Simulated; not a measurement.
All-electron atom: neutral astatine in [Hg] 6p5.

Method: Dirac Kohn-Sham, BLYP, spin-unpolarised, spherical densities, finite nucleus; open shells fill j = l - 1/2 first; Fermi nuclear charge, rms radius 5.5391 fm; computed with a radial shooting solver on a logarithmic mesh with Libxc functionals.

Energy parts (eV):
| part | energy |
|---|---|
| total | -623704.27 |
| kinetic | 735339.92 |
| electron-nucleus | -1586053.64 |
| Hartree | 238349.34 |
| exchange-correlation | -11339.89 |

Orbitals (lengths in bohr, moments of r in powers of bohr; r(90%) holds 90 % of the orbital's charge):
| orbital | occ. | eigenvalue (eV) | <r^2> | <1/r> | r(90%) | <r^4> | small-component weight |
|---|---|---|---|---|---|---|---|
| 1s1/2 | 2 | -95679.12 | 0.0003254 | 107.1 | 0.0281 | 2.957e-07 | 1.06e-01 |
| 2s1/2 | 2 | -17330.34 | 0.004856 | 26.67 | 0.100 | 0.00004169 | 2.46e-02 |
| 2p1/2 | 2 | -16675.82 | 0.003394 | 26.64 | 0.0872 | 0.00002433 | 2.48e-02 |
| 2p3/2 | 4 | -14075.43 | 0.004570 | 20.80 | 0.0995 | 0.00004100 | 2.15e-02 |
| 3s1/2 | 2 | -4227.088 | 0.03142 | 9.766 | 0.244 | 0.001496 | 8.34e-03 |
| 3p1/2 | 2 | -3928.412 | 0.02843 | 9.681 | 0.235 | 0.001286 | 8.30e-03 |
| 3p3/2 | 4 | -3342.246 | 0.03470 | 8.149 | 0.259 | 0.001886 | 7.36e-03 |
| 3d3/2 | 4 | -2852.373 | 0.02632 | 8.051 | 0.233 | 0.001222 | 7.25e-03 |
| 3d5/2 | 6 | -2729.088 | 0.02801 | 7.719 | 0.239 | 0.001368 | 7.00e-03 |
| 4s1/2 | 2 | -994.6317 | 0.1490 | 4.163 | 0.521 | 0.03198 | 2.92e-03 |
| 4p1/2 | 2 | -863.1917 | 0.1503 | 4.055 | 0.527 | 0.03332 | 2.83e-03 |
| 4p3/2 | 4 | -716.7793 | 0.1803 | 3.525 | 0.577 | 0.04777 | 2.46e-03 |
| 4d3/2 | 4 | -502.8419 | 0.1847 | 3.334 | 0.595 | 0.05339 | 2.26e-03 |
| 4d5/2 | 6 | -475.5391 | 0.1948 | 3.218 | 0.611 | 0.05929 | 2.17e-03 |
| 4f5/2 | 6 | -196.7239 | 0.2045 | 2.905 | 0.653 | 0.07892 | 1.81e-03 |
| 4f7/2 | 8 | -190.2289 | 0.2102 | 2.861 | 0.662 | 0.08337 | 1.78e-03 |
| 5s1/2 | 2 | -185.0937 | 0.6976 | 1.770 | 1.12 | 0.6933 | 8.36e-04 |
| 5p1/2 | 2 | -138.0504 | 0.7841 | 1.653 | 1.20 | 0.8973 | 7.48e-04 |
| 5p3/2 | 4 | -108.1771 | 0.9542 | 1.458 | 1.32 | 1.335 | 6.30e-04 |
| 5d3/2 | 4 | -41.2229 | 1.399 | 1.196 | 1.64 | 3.170 | 4.41e-04 |
| 5d5/2 | 6 | -37.3099 | 1.497 | 1.152 | 1.70 | 3.654 | 4.15e-04 |
| 6s1/2 | 2 | -18.9080 | 4.332 | 0.6641 | 2.84 | 28.64 | 1.50e-04 |
| 6p1/2 | 2 | -8.5627 | 6.541 | 0.5415 | 3.57 | 71.23 | 9.89e-05 |
| 6p3/2 | 3 | -5.6225 | 8.989 | 0.4587 | 4.22 | 138.9 | 7.13e-05 |

The highest occupied level is 6p3/2 at -5.623 eV. Summed over all electrons, <r^2> = 76.78 bohr^2, which gives a Langevin (diamagnetic) susceptibility term of -60.8 x 10^-6 cm^3/mol.

Time and hardware: the calculation behind this took 0.18 s (wall time) on one thread (processor not recorded).
